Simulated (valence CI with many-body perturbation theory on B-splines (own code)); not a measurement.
**E1 transitions of Cf⁸⁵⁺**

Level of theory: relativistic CI+MBPT: three valence electrons over a frozen Dirac-Fock core [Ne], radial functions for each j: 11 s, 11 p, 10 d, 8 f, 5 g, 2 h, with the one-electron correlation potential Σ1, the two-electron term Σ2, the three-electron term Σ3, Breit, model QED; selected CI, second order for the rest, scaled by the run's own slope (own B-spline code, finite nucleus).

No measured spectrum was set against this ion. As an estimate, large intervals hold to a few tenths of a per cent, small ones and those within an open d or f shell to about a per cent.

Lines 51 to 100 of 585 in falling wavelength, among levels below 501.17 Ry, chosen from the strongest by gf and those to the six lowest levels. Wavelengths and rates use the calculated energies. Electric multipoles are in the length gauge, E1 and E2 with the static RPA response of the core. Weak lines are less certain than strong ones. Lines between different terms over intervals too small for the method are left out, as are lines whose strength nearly cancels. The highest levels of a list are the least certain.

Levels are named by their leading jj configuration (3d3/2^4 stands for four electrons in 3d with j = 3/2), which in mixed levels can hold well under half, so a name can repeat and another be missing. Letters in brackets count levels of one name in rising energy.

```csv
λ vac (nm),Upper,Lower,A (s⁻¹),S (a.u.) with core polarisation,S without
2.259,(3p3/2 3d5/2^2) J=5/2 [a],(3p3/2^2 3d5/2) J=3/2,3.18e+11,1.09e-02,1.10e-02
2.191,(3s 3p3/2 3d5/2) J=3/2 [a],(3s 3p3/2^2) J=3/2,4.13e+11,8.57e-03,8.65e-03
2.173,(3d5/2^3) J=3/2,(3p3/2 3d5/2^2) J=3/2 [b],7.14e+11,1.45e-02,1.46e-02
2.173,(3d5/2^3) J=9/2,(3p3/2 3d5/2^2) J=7/2 [b],1.62e+12,8.20e-02,8.28e-02
2.172,(3s 3d5/2^2) J=5/2,(3s 3p3/2 3d5/2) J=3/2 [b],3.15e+11,9.55e-03,9.64e-03
2.155,(3s 3d5/2^2) J=9/2,(3s 3p3/2 3d5/2) J=7/2 [b],3.20e+11,1.58e-02,1.59e-02
2.153,(3p1/2 3d3/2 3d5/2) J=7/2 [b],(3s 3d3/2^2) J=5/2,2.41e+11,9.49e-03,9.57e-03
2.153,(3d3/2 3d5/2^2) J=7/2 [a],(3p3/2 3d3/2 3d5/2) J=5/2 [c],6.52e+11,2.57e-02,2.59e-02
2.152,(3p1/2 3d5/2^2) J=9/2,(3s 3d3/2 3d5/2) J=7/2 [a],3.86e+11,1.90e-02,1.92e-02
2.148,(3s 3p1/2 3d5/2) J=5/2 [a],(3s 3p1/2 3p3/2) J=3/2 [b],8.61e+08,2.53e-05,2.55e-05
2.137,(3s 3d5/2^2) J=7/2,(3s 3p3/2 3d5/2) J=5/2 [b],1.52e+12,5.87e-02,5.93e-02
2.125,(3d3/2 3d5/2^2) J=9/2,(3p3/2 3d3/2 3d5/2) J=7/2 [c],1.32e+12,6.24e-02,6.30e-02
2.122,(3d3/2 3d5/2^2) J=7/2 [b],(3p3/2 3d3/2 3d5/2) J=5/2 [d],6.70e+11,2.53e-02,2.55e-02
2.116,(3d5/2^3) J=5/2,(3p3/2 3d5/2^2) J=3/2 [b],1.24e+12,3.48e-02,3.51e-02
2.110,(3p3/2 3d5/2^2) J=11/2,(3p3/2^2 3d5/2) J=9/2,6.71e+11,3.73e-02,3.77e-02
2.108,(3d3/2 3d5/2^2) J=11/2,(3p3/2 3d3/2 3d5/2) J=9/2 [b],1.64e+12,9.09e-02,9.17e-02
2.107,(3s 3d5/2^2) J=3/2,(3s 3p3/2 3d5/2) J=5/2 [b],3.75e+11,6.93e-03,6.99e-03
2.106,(3s 3d3/2 3d5/2) J=3/2 [b],(3s 3p3/2 3d3/2) J=1/2 [b],4.26e+11,7.86e-03,7.93e-03
2.105,(3p1/2 3d3/2 3d5/2) J=5/2 [b],(3p1/2 3p3/2 3d3/2) J=3/2 [b],3.56e+11,9.82e-03,9.91e-03
2.104,(3d5/2^3) J=3/2,(3p3/2 3d5/2^2) J=3/2 [a],6.02e+11,1.11e-02,1.12e-02
2.104,(3s 3d3/2 3d5/2) J=7/2 [b],(3s 3p3/2 3d3/2) J=5/2 [c],1.01e+12,3.72e-02,3.75e-02
2.103,(3d5/2^3) J=3/2,(3p3/2 3d5/2^2) J=5/2 [b],3.80e+11,6.97e-03,7.03e-03
2.101,(3s 3d3/2 3d5/2) J=5/2 [b],(3s 3p3/2 3d3/2) J=5/2 [c],3.73e+11,1.03e-02,1.03e-02
2.098,(3s 3d5/2^2) J=3/2,(3s 3p3/2 3d5/2) J=3/2 [b],6.16e+11,1.12e-02,1.13e-02
2.098,(3p1/2 3d3/2 3d5/2) J=7/2 [a],(3p1/2 3p3/2 3d3/2) J=7/2,2.16e+11,7.87e-03,7.94e-03
2.095,(3d3/2 3d5/2^2) J=5/2 [a],(3p3/2 3d3/2 3d5/2) J=3/2 [b],1.19e+12,3.24e-02,3.27e-02
2.094,(3p1/2 3d5/2^2) J=7/2,(3p1/2 3p3/2 3d5/2) J=5/2 [b],1.36e+12,4.92e-02,4.97e-02
2.091,(3p3/2 3d5/2^2) J=7/2 [b],(3p3/2^2 3d5/2) J=5/2 [b],2.43e+12,8.76e-02,8.84e-02
2.087,(3p1/2 3d5/2^2) J=5/2,(3p1/2 3p3/2 3d5/2) J=3/2 [b],3.97e+11,1.07e-02,1.08e-02
2.085,(3d3/2 3d5/2^2) J=5/2 [b],(3p3/2 3d3/2 3d5/2) J=3/2 [c],6.76e+11,1.81e-02,1.83e-02
2.082,(3p3/2 3d3/2 3d5/2) J=7/2 [b],(3p3/2^2 3d3/2) J=7/2,6.25e+11,2.23e-02,2.25e-02
2.076,(3d3/2^2 3d5/2) J=5/2 [a],(3p3/2 3d3/2^2) J=5/2,3.93e+11,1.04e-02,1.05e-02
2.076,(3s 3p1/2 3d5/2) J=3/2,(3s 3p1/2 3p3/2) J=1/2,9.14e+11,1.61e-02,1.63e-02
2.075,(3p1/2 3d5/2^2) J=3/2,(3p1/2 3p3/2 3d5/2) J=1/2,4.02e+11,7.10e-03,7.17e-03
2.073,(3d3/2 3d5/2^2) J=5/2 [a],(3p3/2 3d3/2 3d5/2) J=5/2 [c],3.21e+11,8.47e-03,8.55e-03
2.069,(3s 3p1/2 3d5/2) J=5/2 [a],(3s 3p1/2 3p3/2) J=5/2,3.62e+10,9.48e-04,9.57e-04
2.066,(3p3/2 3d3/2 3d5/2) J=3/2 [a],(3p3/2^2 3d3/2) J=3/2 [a],4.26e+11,7.43e-03,7.50e-03
2.066,(3p1/2 3p3/2 3d5/2) J=3/2 [a],(3p1/2 3p3/2^2) J=3/2,5.48e+11,9.55e-03,9.64e-03
2.065,(3d3/2 3d5/2^2) J=9/2,(3p3/2 3d3/2 3d5/2) J=7/2 [b],1.38e+11,5.99e-03,6.04e-03
2.065,(3p3/2 3d3/2 3d5/2) J=5/2 [b],(3p3/2^2 3d3/2) J=3/2 [a],5.87e+11,1.53e-02,1.54e-02
2.063,(3s 3d3/2 3d5/2) J=1/2,(3s 3p3/2 3d3/2) J=1/2 [b],1.05e+12,9.07e-03,9.16e-03
2.061,(3d3/2 3d5/2^2) J=7/2 [a],(3p3/2 3d3/2 3d5/2) J=5/2 [b],3.08e+11,1.07e-02,1.08e-02
2.057,(3d3/2 3d5/2^2) J=7/2 [a],(3p3/2 3d3/2 3d5/2) J=5/2 [a],2.42e+11,8.31e-03,8.38e-03
2.056,(3p3/2 3d3/2 3d5/2) J=3/2 [c],(3p3/2^2 3d3/2) J=3/2 [b],8.52e+11,1.46e-02,1.47e-02
2.055,(3p3/2 3d5/2^2) J=5/2 [b],(3p3/2^2 3d5/2) J=3/2,7.71e+11,1.98e-02,2.00e-02
2.049,(3d5/2^3) J=5/2,(3p3/2 3d5/2^2) J=5/2 [b],1.47e+12,3.74e-02,3.77e-02
2.048,(3s 3d3/2 3d5/2) J=5/2 [b],(3s 3p3/2 3d3/2) J=3/2 [b],6.43e+11,1.64e-02,1.65e-02
2.048,(3d3/2^2 3d5/2) J=3/2,(3p3/2 3d3/2^2) J=1/2,4.00e+11,6.79e-03,6.85e-03
2.047,(3s 3d5/2^2) J=9/2,(3s 3p3/2 3d5/2) J=7/2 [a],1.33e+12,5.64e-02,5.69e-02
2.047,(3d3/2 3d5/2^2) J=7/2 [b],(3p3/2 3d3/2 3d5/2) J=9/2 [b],2.88e+11,9.77e-03,9.86e-03
```

Run time: the run behind this needed 63 s of wall time on one thread of Arm Neoverse V1. The host was shared, so the time is rough.
